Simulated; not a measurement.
Reaction (cleavage of the Si–Si bond): `F[C@H]1O[Si@H]1[SiH3]` + `BOCO` → `BOCO[SiH3]` + `FC1O[SiH2]1`

Gas-phase electronic energies from the program, PBE0-D4/def2-TZVP geometries. CCSD(T)/CBS is the MP2 limit (def2-TZVPP, def2-QZVPP) plus CCSD(T) − MP2 in def2-TZVPP, frozen cores. Functionals use def2-TZVPP. One conformer a species, not always the lowest.

`F[C@H]1O[Si@H]1[SiH3]`:

Z-matrix (Å, degrees):
```
C
O 1 1.407
Si 1 1.829 2 61.6
F 1 1.362 2 112.8 3 114.1
H 1 1.089 2 114.1 3 -120.6
Si 3 2.329 1 120.6 2 98.3
H 3 1.485 1 120.1 2 -95.8
H 6 1.487 3 108.5 1 112.8
H 6 1.482 3 109.0 1 -7.4
H 6 1.486 3 109.7 1 -128.2
```

`BOCO`:

Z-matrix (Å, degrees):
```
C
O 1 1.416
O 1 1.382 2 111.0
H 1 1.096 2 106.2 3 -122.2
H 1 1.093 2 110.1 3 118.1
B 2 1.344 1 121.5 3 -104.2
H 3 0.962 1 108.8 2 -65.4
H 6 1.202 2 120.0 1 -2.9
H 6 1.196 2 117.0 1 177.8
```

`BOCO[SiH3]`:

Cartesian coordinates in Å:
```
B -0.909 -1.629 1.297
O 0.050 -0.979 0.615
C -0.107 -0.641 -0.747
O -0.302 0.720 -0.889
Si 0.780 1.859 -0.361
H -1.913 -1.975 0.735
H -0.701 -1.842 2.454
H 0.809 -0.961 -1.257
H -0.978 -1.156 -1.163
H 2.163 1.416 -0.689
H 0.671 2.090 1.100
H 0.437 3.098 -1.094
```

`FC1O[SiH2]1`:

Cartesian coordinates in Å:
```
F 1.017 -0.844 1.458
C 0.839 -0.080 0.348
O 0.365 -0.829 -0.759
Si -0.829 0.258 -0.295
H 1.755 0.473 0.143
H -2.018 -0.318 0.362
H -1.131 1.340 -1.257
```

```
             level  ΔE (kJ/mol)
            PBE-D4        -50.2
            B2PLYP        -80.2
            r2SCAN        -68.3
    MP2/def2-QZVPP        -85.5
SCS-MP2/def2-QZVPP        -89.2
      HF/CBS(def2)       -101.7
     MP2/CBS(def2)        -84.7
    CCSD/CBS(def2)        -80.0
```

**Question.** What does CCSD(T)/CBS give? (An estimate is asked.)

**Answer.** Computed: -76.6 kJ/mol. The listed levels differ from it by 26.4, -3.6, 8.3, -8.9, -12.6, -25.1, -8.1, -3.4 kJ/mol.

Largest T1 diagnostic among the species: 0.016.

From PBE to PBE0 (25 % exact exchange), in def2-TZVPP and without D4, ΔE moves by −8.0 kJ/mol. In def2-TZVPP, CCSD(T) changes the Hartree–Fock value by +22.6 kJ/mol (the triples alone add +3.4 kJ/mol) and MP2 changes it by +14.5 kJ/mol.

CCSD(T)/CBS has its own doubt, a few kJ/mol and more with outer-core shells, so smaller differences from it don't rank the levels.

Wall-clock times of runs on species here (7 to 12 atoms): PBE-D4/def2-TZVPP single point (4 runs), 2 to 2.4 s each; PBE0-D4/def2-TZVPP single point (4 runs), 2.2 to 3.1 s each; MP2/def2-QZVPP single point (4 runs), 13 to 20 s each; PBE0-D4/def2-TZVP relaxation (4 runs), 21 to 38 s each; CCSD(T)/def2-TZVPP single point (4 runs), 45 s to 2.2 min each; PBE0-D4/def2-TZVP vibrational analysis (3 runs), 78 s to 3.2 min each. They ran on 2 to 4 threads of various Arm Neoverse and Intel Xeon processors (where recorded). Some hosts were shared, and the program was a development build.
